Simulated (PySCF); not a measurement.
Geometries of 3 isomers of C5H7B, from PBE0-D3(BJ)/def2-SVP geometry optimisation, gas phase in PySCF. One conformer each, no zero-point energy, no frequencies.

Question: Which is lowest in electronic energy at this level?
A.
```xyz
13
angstrom
C      1.653    1.972    0.150
C      1.224    0.835    0.150
C      0.659   -0.479    0.130
C      1.437   -1.573    0.307
B     -0.880   -0.670   -0.086
C     -1.884    0.501   -0.287
H      2.046    2.971    0.153
H      0.991   -2.571    0.284
H      2.516   -1.504    0.482
H     -1.271   -1.820   -0.126
H     -1.479    1.500   -0.071
H     -2.177    0.479   -1.356
H     -2.824    0.342    0.267
```
B.
```xyz
13
angstrom
B      2.093   -0.902    0.667
C      1.217    0.144   -0.075
C      1.844    1.144   -0.746
C     -0.210    0.051   -0.045
C     -1.419   -0.066    0.006
C     -2.864   -0.199    0.067
H      1.600   -1.819    1.278
H      3.296   -0.782    0.621
H      2.936    1.198   -0.756
H      1.294    1.917   -1.294
H     -3.352    0.312   -0.778
H     -3.261    0.240    0.997
H     -3.168   -1.257    0.045
```
C.
```xyz
13
angstrom
B      1.998   -0.980   -0.459
C      1.332    0.350   -0.211
C      1.142    1.666   -0.129
C     -0.015    0.902    0.105
C     -1.289    0.649    0.395
C     -1.896   -0.717    0.441
H      1.717   -1.597   -1.459
H      2.749   -1.459    0.356
H      1.605    2.635   -0.307
H     -1.929    1.508    0.629
H     -2.681   -0.850   -0.323
H     -1.135   -1.495    0.266
H     -2.367   -0.925    1.417
```

Answer: A. That is `C#CC(=C)BC`, 6.6 kcal/mol below the next.

```tsv
SMILES	atoms numbered as above	E (Eh)	relative (kcal/mol)	relative (kJ/mol)	dipole (D)
C#CC(=C)BC	[CH:1]#[C:2][C:3](=[CH2:4])[BH:5][CH3:6]	-219.06863	0.0	0.0	0.31
BC(=C)C#CC	[BH2:1][C:2](=[CH2:3])[C:4]#[C:5][CH3:6]	-219.05808	6.6	27.7	1.36
BC1=CC/1=C/C	[BH2:1][C:2]1=[CH:3][C:4]/1=[CH:5]/[CH3:6]	-219.03498	21.1	88.3	1.18
```

As drawn, the lowest has a C≡C bond, which the highest lacks; the highest has a three-membered ring, which the lowest lacks.

Timing: 3 timed runs behind this (PBE0-D3(BJ)/def2-SVP geometry optimisation; inputs of 13 atoms) took 37 to 64 s of wall time each, on one thread of Arm Neoverse V1. The hosts were shared with other jobs.
